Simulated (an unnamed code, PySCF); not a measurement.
Reaction R1 + 2 R2 → P1, each structure at its B3LYP-D3(BJ)/def2-TZVP stationary point, reached from a drawn start (curvature not checked).
R1, O2Sn (SMILES [O]=[Sn]=[O]) (charge 0, multiplicity 1, Z-matrix in Å and degrees):
```
Sn
O 1 1.8140
O 1 1.8140 2 180.00
```
P1: H4O4Sn (SMILES [OH][Sn]([OH])([OH])[OH]), charge 0, multiplicity 1.
R2, H2O (SMILES O) (charge 0, multiplicity 1):
```xyz
3

O      0.0000     0.0000     0.3896
H      0.0000     0.7650    -0.1949
H      0.0000    -0.7650    -0.1949
```

P less R. No zero-point or thermal terms; no spin–orbit coupling. One arrangement of each flexible species, with no search for the lowest.

Frozen-core correlation throughout. In cc and def2 sets filled d and f shells under p-block atoms count as core. CBS(a, b) extrapolates the correlation energy as X⁻³ and adds the Hartree–Fock energy of set b.

Programs: the unnamed code with Gaussian orbitals; PySCF for the D3/D4 terms. All values are computed, each at the level named. Elements past Kr take the def2 small-core potentials, without spin–orbit coupling.

Task: Predict the reaction energy from B2PLYP/def2-TZVPP.

Result: -4.18 eV

Task: Estimate the reaction energy that MP2/CBS(def2-TZVPP, def2-QZVPP) + ΔCCSD(T)/def2-TZVPP returns for this input.

Result: -4.66 eV

Task: Give the reaction energy at the level PBE-D3(BJ)/def2-TZVPP.

Result: -3.96 eV
